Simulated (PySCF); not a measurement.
Compound: C8H16NP.
SMILES with atom numbers: `[CH3:1][C@@H:2]1[CH2:3][CH2:4][P:5]1[N:6]1[CH2:7][CH2:8][CH2:9][CH2:10]1` (hydrogens: H11, H12, H13 on C1; H14 on C2; H15, H16 on C3; H17, H18 on C4; H19, H20 on C7; H21, H22 on C8; H23, H24 on C9; H25, H26 on C10)

Computed by this run: PySCF, PBE0-D3(BJ)/def2-SVP geometry optimisation, gas phase; density fitting, grid level 1; the optimiser is geomeTRIC in internal coordinates, started from a GFN2-xTB structure with every atom displaced at random (about 0.01 Å).

Step 3: E = -19310.6864 eV
```
atom  x, y, z in Å  |  force x, y, z in eV/Å
C1      2.3710    1.3026    0.7791   -0.088   0.005   0.025
C2      1.6006    0.0594    0.3842    0.040   0.061  -0.009
C3      2.4055   -1.1588   -0.1214   -0.016  -0.019   0.022
C4      1.4701   -1.5795   -1.2716   -0.076   0.004   0.080
P5      0.6530    0.1046   -1.2598    0.020  -0.039  -0.011
N6     -1.0043   -0.2114   -0.9719    0.010   0.065   0.029
C7     -1.5220   -0.9847    0.1457   -0.077   0.014  -0.049
C8     -2.1949    0.0375    1.0940   -0.043  -0.005  -0.037
C9     -2.2823    1.3351    0.2661    0.031  -0.025  -0.002
C10    -1.9560    0.8716   -1.1577    0.028   0.023   0.011
H11     3.0337    1.1144    1.6385    0.018  -0.002   0.056
H12     2.9971    1.6638   -0.0498    0.052  -0.005  -0.068
H13     1.6928    2.1271    1.0529   -0.012  -0.022   0.020
H14     0.9219   -0.2381    1.2023    0.007  -0.040  -0.019
H15     3.3984   -0.8532   -0.4927   -0.061   0.031  -0.013
H16     2.5760   -1.9381    0.6382    0.048  -0.011   0.002
H17     0.7705   -2.3836   -0.9897    0.022   0.063   0.021
H18     1.9485   -1.8618   -2.2169    0.046  -0.070  -0.102
H19    -0.7318   -1.5729    0.6307    0.038  -0.017   0.023
H20    -2.2735   -1.7067   -0.2253    0.020   0.014   0.011
H21    -3.1890   -0.3166    1.4078    0.022   0.006   0.000
H22    -1.6054    0.1888    2.0093    0.028   0.000   0.030
H23    -1.5152    2.0526    0.5995   -0.004   0.002  -0.013
H24    -3.2574    1.8370    0.3467   -0.023  -0.005  -0.002
H25    -2.8669    0.4835   -1.6508   -0.030  -0.011  -0.022
H26    -1.5363    1.6576   -1.8031    0.003  -0.017   0.018
```

Step 4: E = -19310.7012 eV
```
atom  x, y, z in Å  |  force x, y, z in eV/Å
C1      2.3607    1.2785    0.8182   -0.190   0.080  -0.115
C2      1.6279    0.0251    0.3860    0.129   0.053   0.024
C3      2.4697   -1.1387   -0.1845   -0.037  -0.037   0.010
C4      1.4683   -1.6124   -1.2574   -0.121   0.054   0.281
P5      0.6573    0.0718   -1.2370    0.022   0.010  -0.076
N6     -1.0012   -0.2050   -0.9441   -0.023   0.038   0.064
C7     -1.5421   -0.9686    0.1685   -0.145   0.024  -0.098
C8     -2.2342    0.0622    1.0923   -0.084   0.025  -0.103
C9     -2.3116    1.3515    0.2473    0.060  -0.054   0.029
C10    -1.9436    0.8792   -1.1638    0.074   0.078   0.032
H11     3.0357    1.0864    1.6633    0.047   0.001   0.142
H12     2.9652    1.6837   -0.0046    0.115  -0.025  -0.112
H13     1.6640    2.0840    1.1038   -0.030  -0.081   0.104
H14     0.9804   -0.3405    1.2027    0.012  -0.036  -0.026
H15     3.4047   -0.7654   -0.6384   -0.096   0.029   0.004
H16     2.7569   -1.9039    0.5533    0.046  -0.024   0.004
H17     0.8016   -2.4098   -0.8848    0.028   0.106  -0.018
H18     1.8790   -1.9250   -2.2190    0.113  -0.145  -0.241
H19    -0.7631   -1.5519    0.6737    0.073  -0.039   0.049
H20    -2.2873   -1.6940   -0.2116    0.038   0.028   0.023
H21    -3.2327   -0.2914    1.3935    0.038   0.009   0.007
H22    -1.6597    0.2305    2.0124    0.046  -0.012   0.074
H23    -1.5613    2.0784    0.5981    0.001  -0.001  -0.032
H24    -3.2916    1.8465    0.2977   -0.044  -0.009  -0.007
H25    -2.8396    0.4964   -1.6846   -0.065  -0.037  -0.038
H26    -1.4994    1.6627   -1.7966   -0.009  -0.033   0.020
```

Task: Estimate the geometry and energy of step 5. (The exact step hangs on the optimiser's Hessian estimate; all steps are aligned on step 4, rigid shifts and turns removed.)

Result: E = -19310.7179 eV, largest force 0.356 eV/Å
```
atom  x, y, z in Å  |  force x, y, z in eV/Å
C1      2.3395    1.2301    0.8904   -0.228   0.135  -0.238
C2      1.6749   -0.0327    0.3844    0.206   0.067   0.066
C3      2.5593   -1.0996   -0.2974   -0.084  -0.083   0.033
C4      1.4679   -1.6625   -1.2305   -0.055   0.112   0.317
P5      0.6653    0.0221   -1.2054   -0.007   0.046  -0.122
N6     -0.9940   -0.1938   -0.8990   -0.057  -0.010   0.104
C7     -1.5681   -0.9372    0.2093   -0.155   0.020  -0.121
C8     -2.2871    0.1109    1.0895   -0.097   0.050  -0.142
C9     -2.3542    1.3793    0.2097    0.066  -0.061   0.062
C10    -1.9248    0.8858   -1.1765    0.097   0.101   0.040
H11     3.0319    1.0279    1.7168    0.057  -0.001   0.179
H12     2.9102    1.7150    0.0868    0.143  -0.026  -0.112
H13     1.6035    1.9844    1.2158   -0.032  -0.128   0.155
H14     1.0859   -0.5121    1.1876    0.004  -0.020  -0.032
H15     3.3712   -0.6214   -0.8747   -0.094   0.016   0.016
H16     3.0322   -1.8270    0.3803    0.020  -0.029   0.010
H17     0.8663   -2.4339   -0.7164    0.008   0.117  -0.051
H18     1.7732   -2.0396   -2.2061    0.120  -0.178  -0.280
H19    -0.8036   -1.5078    0.7493    0.086  -0.045   0.059
H20    -2.3013   -1.6721   -0.1775    0.044   0.031   0.026
H21    -3.2894   -0.2419    1.3790    0.043   0.011   0.015
H22    -1.7315    0.3095    2.0143    0.047  -0.018   0.093
H23    -1.6327    2.1279    0.5743    0.007  -0.005  -0.036
H24    -3.3440    1.8570    0.2116   -0.049  -0.012  -0.013
H25    -2.7968    0.5005   -1.7343   -0.073  -0.050  -0.041
H26    -1.4496    1.6615   -1.7967   -0.017  -0.040   0.014
```

The energy changes by -0.0167 eV. The first-order estimate −F·Δx gives -0.0270 eV and the mean of the old and new forces, exact on a quadratic surface, -0.0107 eV. The step makes an angle of 87° with the force vector and moves no atom by more than 0.334 Å.

What follows is the cost of the whole optimisation. Time: 5.3 min of wall time; peak memory 0.97 GiB. Hardware: one thread of an Arm Neoverse V2, shared host with 96 logical CPUs at a one-minute load of 57.
